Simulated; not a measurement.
The numbers below are computed, except where a source is named.
Problem. All-electron atom: the mendelevium ion Md91+ in [Ne]. Level of theory: scalar-relativistic Kohn-Sham, PBE, spin-unpolarised, spherical densities, point nucleus (a radial shooting solver on a logarithmic mesh with Libxc functionals). Some entries of the table are withheld. Estimate them.

orbital  occ.  eigenvalue (eV)  <1/r> (bohr^-1)
1s          2        -156850.4              (1)
2s          2        -38071.13              (2)
2p          6        -32324.66            27.65
3s          0              (3)              (4)
3p          0        -13961.38              (5)

Solution. 
(1) 1s <1/r> (bohr^-1): 148.3
(2) 2s <1/r> (bohr^-1): 35.38
(3) 3s eigenvalue (eV): -15616.55
(4) 3s <1/r> (bohr^-1): 13.95
(5) 3p <1/r> (bohr^-1): 11.78

The run behind this took 0.06 s of wall time on one thread (processor not recorded).
